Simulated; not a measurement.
Reactions of CH3AlCl2S, SMILES `C[S][Al]([Cl])[Cl]`.

Isolated molecules relaxed with PBE0-D4/def2-TZVP; ΔE leaves out vibrations. CCSD(T)/CBS is the MP2 limit (def2-TZVPP, def2-QZVPP) plus CCSD(T) − MP2 in def2-TZVPP, frozen cores. This one scheme is used for every species. DFT in def2-TZVPP. One conformer a species, not always the lowest.

```json
{"reaction": "`C[S][Al]([Cl])[Cl]` + `CNN` → `CN(C)N` + `[SH][Al]([Cl])[Cl]`", "MP2/CBS(def2) (eV)": "-0.07", "PBE-D4 (eV)": "-0.05"}
{"reaction": "`C[S][Al]([Cl])[Cl]` + `BO` → `B[O][Al]([Cl])[Cl]` + CH₃SH", "MP2/CBS(def2) (eV)": "-0.17", "PBE-D4 (eV)": "-0.05"}
{"reaction": "`C[S][Al]([Cl])[Cl]` + CH₄ → `[CH3][Al]([Cl])[Cl]` + CH₃SH", "MP2/CBS(def2) (eV)": "1.14", "PBE-D4 (eV)": "1.08"}
{"reaction": "`C[S][Al]([Cl])[Cl]` + ethanol → `CC[O][Al]([Cl])[Cl]` + CH₃SH", "MP2/CBS(def2) (eV)": "-0.25", "PBE-D4 (eV)": "-0.16"}
{"reaction": "`C[S][Al]([Cl])[Cl]` + CH₃NH₂ → `C[NH][Al]([Cl])[Cl]` + CH₃SH", "MP2/CBS(def2) (eV)": "0.15", "PBE-D4 (eV)": "0.19"}
{"reaction": "`C[S][Al]([Cl])[Cl]` + HCl → aluminium trichloride + CH₃SH", "MP2/CBS(def2) (eV)": "-0.47", "PBE-D4 (eV)": "-0.41"}
{"reaction": "`C[S][Al]([Cl])[Cl]` + `O[Si]1(Cl)CO1` → `CO[Si]1(Cl)CO1` + `[SH][Al]([Cl])[Cl]`", "MP2/CBS(def2) (eV)": "0.46", "PBE-D4 (eV)": "0.40"}
{"reaction": "`C[S][Al]([Cl])[Cl]` + H₂O → `[OH][Al]([Cl])[Cl]` + CH₃SH", "MP2/CBS(def2) (eV)": "-0.21", "PBE-D4 (eV)": "-0.17"}
```

Task: Give the CCSD(T)/CBS values in the same order. (Estimate.)

Result: the program gave: -0.08, -0.20, 1.09, -0.27, 0.13, -0.48, 0.40, -0.24 eV.

Largest T1 diagnostic: 0.014, for `BO`.

Wall-clock times of runs on species here (2 to 12 atoms): PBE-D4/def2-TZVPP single point (19 runs), 0.25 to 11 s each; PBE0-D4/def2-TZVP vibrational analysis (17 runs), 0.8 s to 4.3 min each. They ran on 2 to 4 threads of various AMD EPYC, Arm Neoverse and Intel Xeon processors (where recorded). Some hosts were shared, so the times are rough. The program was a development build.
